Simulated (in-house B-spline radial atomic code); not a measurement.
Binding energies in Bk³⁰⁺

NIST's tabulated ground configuration is [Kr] 4d10 4f14 5s2 5p5; each binding energy is the energy of the ion with one electron taken from that subshell, relaxed, less that of the parent. Computed with a B-spline radial code for spherical atoms: Dirac-Hartree-Fock, average of configuration, Fermi nucleus of rms radius 5.81532 fm. Energies include first-order Breit, QED and recoil terms.

```
subshell  X-ray name  binding energy (eV)  -ε (eV)  relaxation (eV)
      2s          L1              26158.4  26336.1             50.3
   3d3/2          M4               5230.8   5266.2             25.0
   3d5/2          M5               5004.1   5035.2             23.8
      4s          N1                 2599   2612.6              6.2
   4d3/2          N4                 1797   1804.4              5.4
   4d5/2          N5               1738.7   1744.9              4.9
   4f5/2          N6               1352.5   1358.7              5.9
   4f7/2          N7               1336.9   1342.4              5.6
      5s          O1               1170.5   1173.5              0.7
      5p        O2,3               1021.4   1023.4              0.6
```

Relaxation = -ε minus the binding energy without Breit, QED and recoil terms.

Emission lines follow as differences of binding energies, with λ = 12398.42 eV·Å / E:

```csv
line,holes,energy (eV),wavelength (Å)
M5-N7,3d5/2 → 4f7/2,3667.2,3.3809
M4-N6,3d3/2 → 4f5/2,3878.3,3.1969
```

Problem. What does it cost to remove both a 4s and a 4d3/2 electron?

Solution. 4460.7 eV, which is 64.72 eV more than the two single binding energies together.

Time and hardware: 24 timed runs behind this took 0.9 to 1.1 s of wall time each (median 0.97 s), on one thread (processor not recorded).
